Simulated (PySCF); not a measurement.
**Telling isomers of C3H10O3Si2 apart by NMR**

One computed conformer, isolated molecule, rapidly exchanging positions averaged, non-relativistic Hamiltonian. NMR shieldings at PBE0/pcSseg-1/GIAO; coordinates at the GFN2-xTB level; PySCF.

Chemical shifts δ = σref − σ; TMS for 1H (σref 31.72), 13C (σref 186.93), all at this level. Where no couplings were computed, multiplicities follow the n + 1 count of equivalent neighbours, and m marks all less simple cases (inequivalent or close neighbours, rings, F or P nearby). Acid and N–H amide carbonyl carbons lie up to 10 ppm further downfield in solution (hydrogen bonding). Shifts are as computed. Against solution values, carbons near 30 ppm lie about +3 ppm off and those near 130 ppm about +5 ppm. Of 1211 compounds with measured shifts, 218 miss one by over three times the rms of a fit or turn the order of signals round; such compounds aren't used in these exercises. OH and NH positions are gas-phase values without hydrogen bonding to other molecules.

(1) Tabulate the signals of `[SiH3]O[SiH]1OCCCO1`, `CO[SiH2]OCC(=O)[SiH3]`, `C[SiH2]O[Si@@H](C)C(=O)O` and their relative energies.

(2) What is the quickest way to tell [SiH3]O[SiH]1OCCCO1 from CO[SiH2]OCC(=O)[SiH3]?

(3) What is the quickest way to tell CO[SiH2]OCC(=O)[SiH3] from C[SiH2]O[Si@@H](C)C(=O)O?

(4) What is the quickest way to tell [SiH3]O[SiH]1OCCCO1 from C[SiH2]O[Si@@H](C)C(=O)O?

Answers

(1) 
```tsv
SMILES	carbon types	δC	δH	E rel. (kcal/mol)
[SiH3]O[SiH]1OCCCO1	3×CH2	68.6, 35.5	5.12 (s, 3H), 4.60 (m, 2H), 4.41 (m, 2H), 4.38 (s, 1H), 2.01 (m, 1H), 1.39 (m, 1H)	0.0
CO[SiH2]OCC(=O)[SiH3]	1×C 1×CH2 1×CH3	253.9, 76.2, 51.2	4.94 (s, 2H), 4.18 (s, 2H), 4.15 (s, 3H), 3.92 (s, 3H)	77.1
C[SiH2]O[Si@@H](C)C(=O)O	1×C 2×CH3	188.6, 0.0, -0.2	6.67 (br s, 1H), 5.31 (m, 1H), 5.22 (m, 1H), 5.17 (q, 1H), 0.55 (m, 3H), 0.45 (d, 3H)	15.5
```

Energies are electronic energies at PBE0/pcSseg-1 on these geometries, without zero-point or thermal terms, each for the one conformer computed, which needn't be the lowest.

(2) Count the carbon signals: 2 against 3. The first has an sp3 CH2 in a ring at 35.5 ppm, the second a carbonyl carbon (C) at 253.9 ppm. Their most deshielded carbons lie at 68.6 and 253.9 ppm.

(3) Both give the same number of carbon signals, but DEPT or the intensities differ. The first has a carbonyl carbon (C) at 253.9 ppm, the second a carbonyl carbon (C) at 188.6 ppm.

(4) Count the carbon signals: 2 against 3. The first has an sp3 CH2 bonded to O at 68.6 ppm, the second a carbonyl carbon (C) at 188.6 ppm.

Time and hardware: 3 timed runs behind this (PBE0/pcSseg-1 NMR shielding; inputs of 18 atoms) needed 38 s to 1.8 min of wall time each, on one thread of various Arm Neoverse and Intel Xeon processors. The hosts were shared with other jobs.
